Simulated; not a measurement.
Exchange energies: the exact (Fock) value of the Kohn-Sham orbitals and density-functional approximations, as 100 (|E| - |E exact|)/|E exact|, negative where the magnitude is too small. Species: Ba+ [Xe] 6s1; Mc [Rn] 5f14 6d10 7s2 7p3; B+ [He] 2s2. All-electron calculation, non-relativistic Kohn-Sham, PBE, spin-polarised, spherical densities, point nucleus. Program: a radial shooting solver on a logarithmic mesh with Libxc functionals. Every spin shell is full or empty, so the densities are truly spherical. Functionals are evaluated on that one density, not self-consistently.

functional            Ba+        Mc        B+
exact (hartree)  -188.965  -620.459  -3.48367
LDA                 -4.65     -3.26    -12.96
B88                 +0.02     +0.01     -0.16
PBE                 -0.42     -0.36     -0.96
revPBE              -0.30     -0.30     +0.29
PW91                -0.01     0.00     -0.63
OPTX                +1.33     +2.26     +0.02
AM05                -4.36     -3.12    -10.19
B86b                -0.02     -0.07     -0.10
EV93                -0.38     -0.63     +4.73
APBE                +0.28     +0.14     +0.62
revTPSS             -0.94     -0.90     +0.30
MS2                 -0.62     -0.72     +0.59
TASK                -2.21     -1.61     -2.47
MVS                 +0.04     -0.01     -0.46

Cost: 3 timed runs behind this took 0.1 to 0.41 s of wall time each, on one thread (processor not recorded).
